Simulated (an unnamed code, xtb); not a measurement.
# Relative energy of two structures of C4H8Au+

Structure I is a singlet given by its coordinates and structure II is a singlet given by its coordinates. Both are isolated ions in the gas phase, relaxed with BLYP-D3(BJ)/def2-SVP.

I (Å):

```xyz
13

C    -0.3903    1.0960    1.5061
C    -0.4900    0.9557    0.0178
C     0.6978    0.4116   -0.7154
C    -1.7556    1.1180   -0.6521
Au   -1.1874    3.1376   -0.9963
H    -0.3267    0.0637    1.9241
H    -1.2627    1.5971    1.9614
H     0.5479    1.5997    1.8111
H     1.6361    0.9165   -0.4128
H     0.5858    0.4323   -1.8138
H     0.8135   -0.6519   -0.3989
H    -2.6709    1.1791   -0.0379
H    -1.8775    0.6797   -1.6580
```

Close contacts (Å): C1–C2 1.50, C2–C3 1.50, C2–C4 1.44, C2–Au5 2.51, C4–Au5 2.13, C1–H6 1.12, C1–H7 1.10, C1–H8 1.11, C3–H9 1.11, C3–H10 1.10, C3–H11 1.12, C4–H12 1.10, C4–H13 1.10.

II (Å):

```xyz
13

C    -0.5136   -0.9886   -1.3426
C    -0.3270    0.5325   -1.3171
C    -0.8078    1.2811   -0.1174
C    -1.0577    0.7219    1.1749
Au   -3.0598    0.8617    0.4032
H    -1.5909   -1.2592   -1.3127
H    -0.0070   -1.4917   -0.4961
H    -0.0926   -1.4069   -2.2752
H    -0.7344    1.0215   -2.2283
H     0.7627    0.7980   -1.3582
H    -0.7680    2.3835   -0.1858
H    -0.8631   -0.3474    1.3600
H    -1.0555    1.3824    2.0585
```

Close contacts (Å): C1–C2 1.53, C2–C3 1.49, C3–C4 1.43, C3–Au5 2.35, C4–Au5 2.15, C1–H6 1.11, C1–H7 1.11, C1–H8 1.11, C2–H9 1.11, C2–H10 1.12, C3–H11 1.11, C4–H12 1.10, C4–H13 1.10.

Question: Which of the two would you expect CCSD(T)/def2-SVP + ΔMP2/def2-TZVPP electronic energies to favour?

Answer: Structure I; the calculation gives E(II) − E(I) = +19.8 kJ/mol.

Level by level:

| level | geometry | E(II) − E(I) (kJ/mol) | departure from the last row (kJ/mol) | job, with rough time for the two |
| --- | --- | --- | --- | --- |
| GFN2-xTB | GFN2-xTB | +32.3 | +12.5 | optimisation |
| r2SCAN-D4/def2-SVP | GFN2-xTB | +27.6 | +7.8 | single point, 9.9 s |
| BLYP-D3(BJ)/def2-SVP | BLYP-D3(BJ)/def2-SVP | +28.4 | +8.6 | optimisation, 77 s |
| HF/def2-SVP | BLYP-D3(BJ)/def2-SVP | +28.4 | +8.6 | part of the CCSD(T) run |
| MP2/def2-SVP | BLYP-D3(BJ)/def2-SVP | +23.8 | +4.0 | part of the CCSD(T) run |
| CCSD(T)/def2-SVP | BLYP-D3(BJ)/def2-SVP | +23.6 | +3.8 | single point |
| CCSD(T)/def2-SVP + ΔMP2/def2-TZVPP | BLYP-D3(BJ)/def2-SVP | +19.8 |  | single point, 3.2 min |

The levels shown agree on the order. The largest departure from CCSD(T)/def2-SVP + ΔMP2/def2-TZVPP is that of GFN2-xTB, 12.5 kJ/mol. The last row adds to CCSD(T) the change of the MP2 difference between the two basis sets, here −3.8 kJ/mol.

With harmonic frequencies from BLYP-D3(BJ)/def2-SVP (ideal gas, rigid rotor, one conformer each, 298.15 K, 1 atm): the zero-point term adds +2.3 kJ/mol; ΔH is +21.3 and ΔG +22.7 kJ/mol.

The correlated steps freeze 4 core orbitals; the last core shell of Au is correlated, in a basis made for valence electrons. Atoms past krypton carry core potentials in the def2 sets and no spin–orbit term is included. Mirror images aren't counted in ΔG. Programs: unnamed code, xtb 6.7.1; the last row on 2 threads of Intel(R) Xeon(R) Processor @ 2.50GHz (Skylake/Cascade Lake) on a shared host.

Wall time of the runs with 13 atoms in the input: unnamed code (10 runs), 4.8 s to 4.6 min each. They ran on 2 threads of Intel Xeon at 2.5 GHz (Skylake/Cascade Lake). The machines were shared, and the unnamed code was a development build.
